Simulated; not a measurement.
Reactions of `FB[CH2][GeH3]`.

Computed with an electronic-structure code on PBE0-D4/def2-TZVP structures; ΔE is electronic, products minus reactants. CCSD(T)/CBS is the MP2 limit (def2-TZVPP, def2-QZVPP) plus CCSD(T) − MP2 in def2-TZVPP, frozen cores. This one scheme is used for every species. Functionals use def2-TZVPP. B3LYP here is the variant with VWN-RPA as its local correlation; programs differ in this. def2 core potentials past Kr. For Ge, Se, Te outer-core shells are correlated without core-valence functions, which leaves a few kJ/mol of doubt a bond. Scalar relativity is left out up to krypton. One conformer a species, not always the lowest. Close contacts that the SMILES don't draw, and that count in the energies: F···Al 2.04 Å in `[OH][AlH][S]BF`.

| reaction | CCSD(T)/CBS(def2) (eV) |
| --- | --- |
| `FB[CH2][GeH3]` + CH₃OH → `C[O][GeH3]` + `CBF` | -0.22 |
| `FB[CH2][GeH3]` + `N[SiH](F)F` → `F[SiH](F)[NH][GeH3]` + `CBF` | ? |
| `FB[CH2][GeH3]` + `OC[TeH]` → `[GeH3][O]C[TeH]` + `CBF` | ? |
| `FB[CH2][GeH3]` + `BO` → `BOBF` + `[CH3][GeH3]` | -1.02 |
| `FB[CH2][GeH3]` + HCl → `Cl[CH2][GeH3]` + `BF` | 1.05 |
| `FB[CH2][GeH3]` + `[OH][AlH][SH]` → `[OH][AlH][S]BF` + `[CH3][GeH3]` | -0.72 |
| `FB[CH2][GeH3]` + `N=CO` → `O/C=N/BF` + `[CH3][GeH3]` | -0.67 |
| `FB[CH2][GeH3]` + NH₃ → `NCBF` + GeH₄ | 0.96 |
| `FB[CH2][GeH3]` + H₂Se → `[GeH3][SeH]` + `CBF` | -0.58 |
| `FB[CH2][GeH3]` + `[NH2][GeH2][OH]` → `[NH2][GeH2][O]BF` + `[CH3][GeH3]` | ? |

Problem. Fill in the missing values. (An estimate is asked.)

Solution. Computed: `FB[CH2][GeH3]` + `N[SiH](F)F` → `F[SiH](F)[NH][GeH3]` + `CBF`: -0.12 eV; `FB[CH2][GeH3]` + `OC[TeH]` → `[GeH3][O]C[TeH]` + `CBF`: -0.20 eV; `FB[CH2][GeH3]` + `[NH2][GeH2][OH]` → `[NH2][GeH2][O]BF` + `[CH3][GeH3]`: -1.46 eV.

Largest T1 diagnostic: 0.015, for `O/C=N/BF`.

Wall times of runs on species here (2 to 10 atoms): PBE0-D4/def2-TZVPP single point (25 runs), 0.2 to 4.5 s each; PBE0-D4/def2-TZVP relaxation (25 runs), 0.65 to 62 s each; MP2/def2-QZVPP single point (15 runs), 7.5 to 28 s each; PBE0-D4/def2-TZVP vibrational analysis (23 runs), 1.5 s to 2.9 min each. They ran on 2 to 4 threads of various AMD EPYC, Arm Neoverse and Intel Xeon processors (where recorded). Some hosts were shared, and the program was a development build.
